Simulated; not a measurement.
`C[SiH2][SiH](C)F` → `C[SiH](C)[SiH2]F`  (isomerisation)

Isolated molecules relaxed with PBE0-D4/def2-TZVP; ΔE leaves out vibrations. CCSD(T)/CBS is the MP2 limit (def2-TZVPP, def2-QZVPP) plus CCSD(T) − MP2 in def2-TZVPP, frozen cores. DFT in def2-TZVPP. HSE06 is defined as in plane-wave codes. One conformer a species, not always the lowest.

`C[SiH2][SiH](C)F`:

```xyz
14

C    -0.936    1.270   -2.019
Si   -0.795   -0.203   -0.865
Si    0.820    0.138    0.803
C     0.909   -1.249    2.040
F     0.456    1.502    1.587
H    -1.210    2.168   -1.461
H     0.015    1.460   -2.522
H    -1.697    1.095   -2.782
H    -0.407   -1.426   -1.627
H    -2.110   -0.486   -0.220
H     2.163    0.355    0.192
H     1.649   -1.033    2.814
H    -0.058   -1.414    2.521
H     1.201   -2.177    1.539
```

`C[SiH](C)[SiH2]F`:

Z-matrix (Å, degrees):
```
C
Si 1 1.876
H 1 1.092 2 111.2
H 1 1.093 2 110.6 3 120.1
H 1 1.093 2 110.7 3 -120.1
C 2 1.876 1 111.3 3 -178.0
Si 2 2.346 1 110.3 3 59.3
H 2 1.495 1 109.5 3 -56.9
H 6 1.093 2 110.7 1 -61.9
H 6 1.092 2 111.2 1 178.0
H 6 1.093 2 110.6 1 57.9
F 7 1.613 2 109.4 1 61.9
H 7 1.489 2 112.5 1 -56.9
H 7 1.489 2 112.5 1 -179.2
```

| level | ΔE (kJ/mol) |
| --- | --- |
| HSE06-D4 | 8.9 |
| r2SCAN0 | 9.8 |

(1) What does CCSD(T)/CBS give? (Estimate.)

Largest T1 diagnostic among the species: 0.011.

Results:

(1) The program gave: +8.1 kJ/mol. The listed levels differ from it by 0.8, 1.7 kJ/mol.

Leaving LDA and LC-ωPBE aside and taking each functional with its dispersion term where it has one, the values, not all of them listed here, spread over 2.3 kJ/mol, from BLYP-D4 to B97M-V.

CCSD(T)/CBS has its own doubt, a few kJ/mol and more with outer-core shells, so smaller differences from it don't rank the levels.

Wall-clock times of runs on species here (14 atoms): LC-wPBE/def2-TZVPP single point, 1.8 s; BLYP-D4/def2-TZVPP single point (2 runs), 1.2 to 4.5 s each; B97M-V/def2-TZVPP single point (2 runs), 4.7 to 20 s each; MP2/def2-QZVPP single point (2 runs), 14 to 56 s each; PBE0-D4/def2-TZVP vibrational analysis (2 runs), 1.8 to 6.3 min each; CCSD(T)/def2-TZVPP single point (2 runs), 4.3 to 24 min each. They ran on 4 threads of AMD EPYC 9R45 or Arm Neoverse N1. The hosts were shared with other jobs. The program was a development build.
